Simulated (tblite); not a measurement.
Compound: C2H10SSi2.
SMILES with atom numbers: `[SiH3:1][CH:2]([SiH3:3])[CH2:4][SH:5]` (hydrogens: H6, H7, H8 on Si1; H9 on C2; H10, H11, H12 on Si3; H13, H14 on C4; H15 on S5)

The geometry is computed with GFN2-xTB (gas phase).

Q: What internal coordinates does the optimisation give?

A: 
| bond | length (Å) |
| --- | --- |
| Si1–C2, C2–Si3 | 1.911 |
| C2–C4 | 1.514 |
| C4–S5 | 1.831 |
| Si1–H6 and 5 like bonds | 1.463 |
| C2–H9 | 1.097 |
| C4–H13, C4–H14 | 1.091 |
| S5–H15 | 1.333 |

Bonds in one row agree within 0.01 Å and their mean is given. A selection of angles:
| angle | degrees |
| --- | --- |
| C2–Si1–H6 | 108.9 |
| H6–Si1–H7 | 110.9 |
| H6–Si1–H8 | 109.4 |
| Si1–C2–Si3 | 113.9 |
| Si1–C2–C4 | 109.6 |
| Si1–C2–H9 | 107.0 |
| Si3–C2–C4 | 111.0 |
| C4–C2–H9 | 107.8 |
| C2–Si3–H10 | 107.9 |
| C2–Si3–H11 | 110.7 |
| C2–C4–S5 | 113.3 |
| C2–C4–H13 | 112.4 |
| S5–C4–H13 | 107.0 |
| S5–C4–H14 | 103.9 |
| H13–C4–H14 | 108.5 |
| C4–S5–H15 | 95.9 |

Torsions: Si1–C2–C4–S5 -179° (antiperiplanar); H15–S5–C4–C2 -59° (synclinal). The mirror-image conformer, all signs reversed, is as good.

Si1 (SiH3 silicon) is tetrahedral (angles from 108.9° to 110.9°). Of the pairs four or more bonds apart, S5···H11 is among the closest relative to their van der Waals radii: 3.11 Å, 104 % of the sum of Bondi's values.

Point group: C1 (no symmetry element, even within 0.4 Å). Its GFN2-xTB frequencies are all real (lowest 54 cm⁻¹). The numbers are those of one conformer (Si1–C2–C4–S5 -179°, C2–C4–S5–H -59°).

Wall times with 15 atoms in the input: GFN2-xTB harmonic vibrations run, 0.85 s; GFN2-xTB geometry optimisation, 1.6 s. They ran on one thread of Arm Neoverse N1. The times give a sense of scale, and aren't a controlled comparison. The hosts were shared with other jobs.
